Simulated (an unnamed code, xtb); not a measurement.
## CH6ClGaSn: which of two structures lies lower

Structure a is `[CH3][Ga]([Cl])[SnH3]`, a singlet and structure b is a singlet given by its coordinates. Both are isolated molecules in the gas phase, relaxed with PBE0-D3(BJ)/def2-SVP.

a (Å):

| atom | x (Å) | y (Å) | z (Å) |
| --- | --- | --- | --- |
| C | 1.2988 | 0.3407 | 2.0553 |
| Cl | 2.4935 | 0.7901 | -1.1676 |
| Ga | 0.8251 | 0.3279 | 0.1533 |
| Sn | -1.4062 | -0.1562 | -1.1229 |
| H | 1.8873 | 1.2420 | 2.2845 |
| H | 0.4142 | 0.3018 | 2.7063 |
| H | 1.9335 | -0.5351 | 2.2668 |
| H | -1.8579 | 1.1946 | -2.0768 |
| H | -2.7002 | -0.4994 | -0.0478 |
| H | -1.2196 | -1.5015 | -2.1689 |

b (Å):

```csv
atom,x (Å),y (Å),z (Å)
C,0.4056,2.2127,-1.9986
Cl,0.3275,3.3358,1.4060
Ga,0.3886,1.7690,-0.0985
Sn,0.4370,-0.8654,0.9823
H,1.2822,2.8381,-2.2230
H,0.4437,1.3011,-2.6107
H,-0.5007,2.7824,-2.2516
H,-0.7782,0.5734,0.4570
H,1.5954,0.6316,0.4922
H,0.4727,-1.2525,-0.7572
```

Close contacts (Å): C1–Ga3 1.95, Cl2–Ga3 2.17, Ga3–Sn4 2.85, C1–H5 1.10, C1–H6 1.10, C1–H7 1.10, Ga3–H8 1.76, Ga3–H9 1.76, Sn4–H8 1.96, Sn4–H9 1.96, Sn4–H10 1.78.

Q: Estimate which is lower in electronic energy at CCSD(T)/def2-SVP + ΔMP2/def2-TZVPP, and by roughly how much.

A: Too close to call at this level: CCSD(T)/def2-SVP + ΔMP2/def2-TZVPP gives E(b) − E(a) = −0.35 kcal/mol.

How the difference moves with the method:

```json
{"level": "GFN2-xTB", "geometry": "GFN2-xTB", "E(b) − E(a) (kcal/mol)": "−10.95", "departure from the last row (kcal/mol)": "−10.60", "job, with rough time for the two": "optimisation"}
{"level": "HF/STO-3G", "geometry": "GFN2-xTB", "E(b) − E(a) (kcal/mol)": "+67.32", "departure from the last row (kcal/mol)": "+67.67", "job, with rough time for the two": "single point, 1.4 s"}
{"level": "r2SCAN-D4/def2-SVP", "geometry": "GFN2-xTB", "E(b) − E(a) (kcal/mol)": "+0.66", "departure from the last row (kcal/mol)": "+1.01", "job, with rough time for the two": "single point, 2.6 s"}
{"level": "PBE0-D3(BJ)/def2-SVP", "geometry": "PBE0-D3(BJ)/def2-SVP", "E(b) − E(a) (kcal/mol)": "+1.14", "departure from the last row (kcal/mol)": "+1.49", "job, with rough time for the two": "optimisation, 1.7 min"}
{"level": "HF/def2-SVP", "geometry": "PBE0-D3(BJ)/def2-SVP", "E(b) − E(a) (kcal/mol)": "+7.37", "departure from the last row (kcal/mol)": "+7.72", "job, with rough time for the two": "part of the CCSD(T) run"}
{"level": "MP2/def2-SVP", "geometry": "PBE0-D3(BJ)/def2-SVP", "E(b) − E(a) (kcal/mol)": "+4.05", "departure from the last row (kcal/mol)": "+4.40", "job, with rough time for the two": "part of the CCSD(T) run"}
{"level": "CCSD(T)/def2-SVP", "geometry": "PBE0-D3(BJ)/def2-SVP", "E(b) − E(a) (kcal/mol)": "+2.44", "departure from the last row (kcal/mol)": "+2.79", "job, with rough time for the two": "single point"}
{"level": "CCSD(T)/def2-SVP + ΔMP2/def2-TZVPP", "geometry": "PBE0-D3(BJ)/def2-SVP", "E(b) − E(a) (kcal/mol)": "−0.35", "departure from the last row (kcal/mol)": "", "job, with rough time for the two": "single point, 44 s"}
```

The largest departure from CCSD(T)/def2-SVP + ΔMP2/def2-TZVPP is that of HF/STO-3G, 67.67 kcal/mol. The last row adds to CCSD(T) the change of the MP2 difference between the two basis sets, here −2.79 kcal/mol.

With harmonic frequencies from PBE0-D3(BJ)/def2-SVP (ideal gas, rigid rotor, one conformer each, 298.15 K, 1 atm): on the last row, ΔE + ΔZPE = +0.32 kcal/mol. A mode under 50 cm⁻¹ makes harmonic enthalpies and free energies unreliable, so none is given.

The correlated steps freeze 19 core orbitals; the filled d shell of Ga and Sn is correlated, in a basis made for valence electrons. Atoms past krypton carry core potentials in the def2 sets, other sets are all-electron and non-relativistic, and no spin–orbit term is included. Codes used: unnamed code, xtb 6.7.1; the last row on 2 threads of Intel(R) Xeon(R) 6975P-C (Granite Rapids) on a shared host.
